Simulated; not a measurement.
Results of a calculation; reference values are marked as such.
Problem. Numerical settings for neutral tennessine, [Rn] 5f14 6d10 7s2 7p5. Code: a radial shooting solver on a logarithmic mesh with Libxc functionals. Model: scalar-relativistic Kohn-Sham, PBE, spin-polarised, spherical densities, point nucleus; open shells are filled with parallel spins first (spin-orbit coupling, left out, can overturn this in heavy ions). The defaults (mesh step 0.008 in ln r, mesh end at 40 bohr or more with all orbitals vanishing there, Anderson mixing 0.5 over 9 steps, residual threshold near 1e-9 with the energy settled to 1e-9 hartree or 1e-11 of itself, here a cap of 65 iterations) give E = -53184.961 hartree and 7p at -5.846 eV in 14 iterations. Run on one thread of a shared host, so times are rough (Intel(R) Xeon(R) 6975P-C): 0.39 s of CPU time, 0.39 s wall, 14 iterations on 2728 mesh points. One setting is changed at a time: mesh step in ln r 0.005; mesh step in ln r 0.05; mesh step in ln r 0.012; mesh end (bohr) 8; mesh end (bohr) 2; residual threshold 1e-05; residual threshold 0.001; mixing 0.2; linear mixing, mixing 1; linear mixing, mixing 0.2; mixing history 2; iteration cap 8. Which runs fail to converge, and which converge to a wrong energy?

Solution. Not converged within the cap: linear mixing, mixing 1; linear mixing, mixing 0.2; iteration cap 8. Settled on a wrong energy, with an occupied level pushed above zero by the early mesh end: mesh end (bohr) 2 (+32.7 hartree). Apart from these: settings that end as converged yet miss the energy by more than 1 mhartree: mesh step in ln r 0.05 (+0.00121 hartree); mesh end (bohr) 8 (+0.00381 hartree).
